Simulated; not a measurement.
Charge is removed step by step from the 6d (averaged over the sub-levels emptied) level of neutral curium, starting from [Rn] 5f7 6d1 7s2. All-electron calculation, Dirac Kohn-Sham, LDA (Slater exchange, Perdew-Wang correlation), spin-unpolarised, spherical densities, finite nucleus; open shells are shared between the two j in proportion to 2j + 1; Fermi nuclear charge, rms radius 5.8153 fm. Program: a radial shooting solver on a logarithmic mesh with Libxc functionals.

removed (e)  E - E(0) (eV)  eigenvalue (eV)  E minus straight line (eV)
0                    0.000           -2.216                       0.000
0.25                 0.741           -3.737                      -0.621
0.5                  1.879           -5.379                      -0.845
0.75                 3.440           -7.124                      -0.647
1                    5.448           -8.959                       0.000

Removing the whole electron costs 5.448 eV by Delta-SCF, against 2.216 eV from minus the eigenvalue at the starting occupation. Slater's transition state (half an electron removed) gives 5.379 eV. Integrating minus the eigenvalue over the occupation (Janak's theorem) gives 5.448 eV. The mean slope of the eigenvalue, de/dn, is 6.74 eV per electron. Ionisation energy of Cm in the NIST Atomic Spectra Database: 5.992 eV (measured).

Beside tabulated values, note that spin-unpolarised runs miss the spin-polarisation part of the exchange energy of open shells.

Time and hardware: 5 timed runs behind this took 0.23 to 0.38 s of wall time each (median 0.24 s), on one thread (processor not recorded).
